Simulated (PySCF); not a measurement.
Cost against size for one kind of job: GIAO PBE0/pcSseg-1 NMR shielding, non-relativistic, gas phase (PySCF); work: shieldings, ring-centre shieldings, charges and field gradients. Hardware: one thread of an Arm Neoverse N1, no GPU, on a shared host. The host was shared with other jobs, so the times are rough. Peak memory is the resident size of the whole Python process, interpreter and libraries included.

```tsv
species (SMILES)	atoms	electrons	basis functions	SCF cycles	wall time	peak memory
F[C@@H]1[Se]C[Si@@H]1F	10	82	153	12	33 s	0.80 GiB
F[C@@H]1C[Si@H]1BC[SiH3]	17	70	183	14	58 s	0.79 GiB
FB(F)CCC1=C(F)C1	15	68	183	14	49 s	0.87 GiB
C[Si@H]1[SiH2][Si@@H](C=O)[SiH2]1	17	86	197	13	64 s	0.82 GiB
P[Si@H]1CCC[SiH2]N[SiH2]1	22	96	234	13	?	?
```

Question: Estimate the withheld figures.

Answer: `P[Si@H]1CCC[SiH2]N[SiH2]1`: 1.7 min, 1.1 GiB.

Question: Which species took longest, and how many times the shortest run?

Answer: `P[Si@H]1CCC[SiH2]N[SiH2]1`, at 1.7 min: about 3.1 times the shortest (33 s).
